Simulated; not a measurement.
One start relaxed at several levels (unnamed code in def2-TZVP with def2 ECPs; correlated levels with the program's default frozen cores; the program runs unrestricted): RuS, multiplicity 5.

```xyz
2

Ru     0.0130    -0.0186    -1.1140
S     -0.0130     0.0186     1.1140
```
Charge 0, spin multiplicity 5.

MP2 started from a stationary point reached with r2SCANh/def2-TZVP with def2 ECPs. Bonds are judged by distance (1.2 times the sum of covalent radii, 1.32 for bridging hydrogen, 1.5 where pieces are held stiffly; atoms across a flat four-ring of two O, N, S or halogen bridges, and doubly bridged s-block atoms, are not joined).

The multiplicity alone is fixed; the levels may sit in different spatial states.

```tsv
level	first stationary point	lowering from it (kcal/mol)	final structure	point group	Ru–S bonds (Å)	lowest mode (cm⁻¹)	rough cost (core-s, shared machine)
r2SCANh	minimum	0.0	same bonds	C∞v	2.066	527	80
CAM-B3LYP	minimum	0.0	same bonds	C∞v	2.071	527	70
MP2	minimum	0.0	same bonds	C∞v	2.017	614	50 (from a pre-relaxed start)
```

No other multiplicity that converged ends lower. Spin–orbit coupling is left out, which matters for heavy atoms.
r2SCANh, CAM-B3LYP: At the end point <S²> = 6.02.
MP2: At the end point <S²> of the reference = 6.08.
